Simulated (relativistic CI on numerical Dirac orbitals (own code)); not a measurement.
# Fl91+: q coefficients and field-shift factors

Method of calculation: Dirac-Coulomb-Breit CI, separate exchange-only KLI orbitals for each configuration, derivatives by finite differences, unscaled Slater integrals, QED left out (own radial code, finite nucleus).

CI space (outside the closed core [Ne]): 3s2 3p6 3d5, 3s2 3p5 3d6, 3s2 3p4 3d7, 3s 3p6 3d6, 3p6 3d7, 3s2 3p6 3d4 4s, 3s 3p5 3d7, 3s2 3p6 3d3 4s2. Levels of other configurations are missing.

With x = (α/α₀)² − 1 an excitation energy changes as ω = ω₀ + qx; K = 2q/ω₀ is the relative enhancement. Terms are leading LS components, so labels can repeat. The field-shift factor is F = δν/δ⟨r²⟩ for the transition from the lowest level.

Lowest level 3s2 3p6 3d5 2D_5/2.

```csv
Level,ω₀ (cm⁻¹),q (cm⁻¹),F (GHz/fm²)
3s2 3p6 3d5 4P_5/2,4165039,4.567e+06,1410
3s2 3p6 3d5 2H_11/2,4279207,4.475e+06,1420
3s2 3p6 3d5 4G_7/2,4297121,4.534e+06,1410
3s2 3p6 3d5 4D_3/2,4350049,4.572e+06,1420
3s2 3p6 3d5 2G_9/2,4390647,4.517e+06,1420
3s2 3p6 3d5 2D_5/2,4466022,4.544e+06,1420
3s2 3p6 3d5 2G_7/2,4520113,4.542e+06,1420
3s2 3p6 3d5 2S_1/2,4572149,4.588e+06,1430
3s2 3p6 3d5 2D_3/2,4831589,4.604e+06,1460
3s2 3p6 3d5 6S_5/2,8457843,9.141e+06,2830
3s2 3p6 3d5 4G_11/2,8541651,9.055e+06,2830
3s2 3p6 3d5 4D_7/2,8573137,9.113e+06,2830
3s2 3p6 3d5 2I_13/2,8580847,9.003e+06,2830
```

At this charge energies of transitions that change n are usually good to better than 1 %, and those within a shell (Δn = 0) to a few per cent.

(1) Which transition from the lowest level has the largest |K|?

Results:

(1) 3s2 3p6 3d5 4P_5/2 at 4165039 cm⁻¹, K = 2.19.
